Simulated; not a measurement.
Results of a calculation; reference values are marked as such.
Neutral actinium inside a hard spherical wall (all orbitals vanish at R), configuration held at [Rn] 6d1 7s2 and not refilled when levels cross. Code: a radial shooting solver on a logarithmic mesh with Libxc functionals. Model: scalar-relativistic Kohn-Sham, PBE, spin-unpolarised, spherical densities, finite nucleus; Fermi nuclear charge, rms radius 5.6697 fm. Eigenvalues in eV, with the zero of energy where the potential of the charges vanishes at infinity; a dash marks a level that is unbound or too diffuse for the functional's potential to be trusted. A positive occupied level is held by the wall or, in an anion where self-interaction has pushed it up, behind a barrier. The pressure on the wall is -dE/dV.

[
 {"R (bohr)": "free", "E (hartree)": "-25691.4737", "kinetic (hartree)": "29790.524", "e(6s)": "-40.532", "e(6p)": "-20.132", "e(7s)": "-3.941", "e(6d)": "-2.257", "e(7p, empty)": "-1.187", "e(7d, empty)": "-", "pressure (GPa)": "0"},
 {"R (bohr)": "15", "E (hartree)": "-25691.4737", "kinetic (hartree)": "29790.524", "e(6s)": "-40.528", "e(6p)": "-20.127", "e(7s)": "-3.938", "e(6d)": "-2.253", "e(7p, empty)": "-1.164", "e(7d, empty)": "1.079", "pressure (GPa)": "0.000339"},
 {"R (bohr)": "12", "E (hartree)": "-25691.4731", "kinetic (hartree)": "29790.530", "e(6s)": "-40.478", "e(6p)": "-20.079", "e(7s)": "-3.903", "e(6d)": "-2.212", "e(7p, empty)": "-1.045", "e(7d, empty)": "1.920", "pressure (GPa)": "0.00953"},
 {"R (bohr)": "10", "E (hartree)": "-25691.4696", "kinetic (hartree)": "29790.559", "e(6s)": "-40.293", "e(6p)": "-19.901", "e(7s)": "-3.762", "e(6d)": "-2.057", "e(7p, empty)": "-0.705", "e(7d, empty)": "3.267", "pressure (GPa)": "0.0908"},
 {"R (bohr)": "8", "E (hartree)": "-25691.4470", "kinetic (hartree)": "29790.703", "e(6s)": "-39.604", "e(6p)": "-19.244", "e(7s)": "-3.151", "e(6d)": "-1.465", "e(7p, empty)": "0.491", "e(7d, empty)": "6.478", "pressure (GPa)": "0.908"},
 {"R (bohr)": "7", "E (hartree)": "-25691.4059", "kinetic (hartree)": "29790.918", "e(6s)": "-38.810", "e(6p)": "-18.500", "e(7s)": "-2.295", "e(6d)": "-0.733", "e(7p, empty)": "2.024", "e(7d, empty)": "9.803", "pressure (GPa)": "3.02"},
 {"R (bohr)": "6", "E (hartree)": "-25691.2989", "kinetic (hartree)": "29791.410", "e(6s)": "-37.444", "e(6p)": "-17.241", "e(7s)": "-0.439", "e(6d)": "0.663", "e(7p, empty)": "5.165", "e(7d, empty)": "15.730", "pressure (GPa)": "11.0"},
 {"R (bohr)": "5", "E (hartree)": "-25690.9943", "kinetic (hartree)": "29792.718", "e(6s)": "-34.974", "e(6p)": "-14.992", "e(7s)": "4.001", "e(6d)": "3.575", "e(7p, empty)": "12.172", "e(7d, empty)": "27.234", "pressure (GPa)": "47.8"},
 {"R (bohr)": "4", "E (hartree)": "-25689.9473", "kinetic (hartree)": "29797.097", "e(6s)": "-29.700", "e(6p)": "-9.920", "e(7s)": "16.607", "e(6d)": "10.930", "e(7p, empty)": "30.124", "e(7d, empty)": "52.903", "pressure (GPa)": "283"},
 {"R (bohr)": "2.5", "E (hartree)": "-25676.8873", "kinetic (hartree)": "29844.173", "e(6s)": "2.692", "e(6p)": "29.440", "e(7s)": "122.20", "e(6d)": "68.778", "e(7p, empty)": "157.99", "e(7d, empty)": "208.26", "pressure (GPa)": "9830"},
 {"R (bohr)": "1.5", "E (hartree)": "-25563.0621", "kinetic (hartree)": "30194.577", "e(6s)": "220.26", "e(6p)": "294.45", "e(7s)": "674.89", "e(6d)": "389.85", "e(7p, empty)": "764.67", "e(7d, empty)": "860.32", "pressure (GPa)": "358000"}
]

Cost: 11 timed runs behind this took 0.16 to 0.18 s of wall time each (median 0.17 s), on one thread (processor not recorded).
